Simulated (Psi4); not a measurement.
H$_{4}$B, charge -1, singlet, at a GFN2-xTB geometry (the borohydride anion in the gas phase).

Here is a job for Psi4.
```
memory 2 GB

molecule {
-1 1
B     0.00000000    0.00000000    0.00000000
H    -0.78935573   -0.82329958   -0.45703408
H     0.16226976   -0.21027872    1.19968171
H    -0.45033333    1.13195784   -0.16017538
H     1.07741931   -0.09837954   -0.58247225
}

set {
  basis def2-tzvpd
  freeze_core true
}

energy('mp2')
print_variables()
```

### Question
What does this run give for the number of basis functions, total energy, MP2 correlation energy, nuclear repulsion energy?

### Answer

The number of basis functions is 73. The total energy is -27.143987 Ha and the MP2 correlation energy comes out as -0.1572 Eh. The nuclear repulsion energy is 10.1958 Eh.
